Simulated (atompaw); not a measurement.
Pseudopotential generation for Pt (Z = 78): PAW (atompaw), PBEsol, scalar-relativistic.

platinum (Pt), PAW, made with atompaw 4.2.0.5 (PBEsol, scalar-relativistic). Core [Kr] 4d10 4f14, reference 5s2 5p6 5d9 6s1 6p0. Waves: 5s (bound): rc 1.75 bohr; 6s (bound): rc 2.10 bohr; 5p (bound): rc 1.65 bohr; 6p (bound, empty): rc 2.10 bohr; 5d (bound): rc 2.10 bohr; 5d channel at 2.25 Ry: rc 2.10 bohr. Local part: troulliermartins scheme with l = 3 at 0 Ry, radius 1.45 bohr. Core correction: smooth core density matched at 1.20 bohr. Augmentation charge: besselshape compensation charge, radius 1.55 bohr; PAW radius 2.10 bohr; waves and projectors: custom rrkj gramschmidtortho.

All-electron outer shells of the reference configuration (PBEsol, scalar-relativistic, ld1.x):

```tsv
shell	level (eV)	outermost node (bohr)	outermost maximum (bohr)
4d	-306.68	0.20	0.42
5s	-101.88	0.49	0.87
4f	-70.14	–	0.38
5p	-56.04	0.53	0.98
5d	-6.17	0.57	1.26
6s	-5.70	1.14	2.38
6p	-0.78	1.36	3.60
```

Task: Does this generation succeed?

Result: No. atompaw 4.2.0.5 stopped with "atompaw: The overlap operator has at least one negative eigenvalue!": the overlap operator built from these waves and projectors is not positive definite.

The atompaw run behind this lasted 14 s of wall time on one thread (processor not recorded).
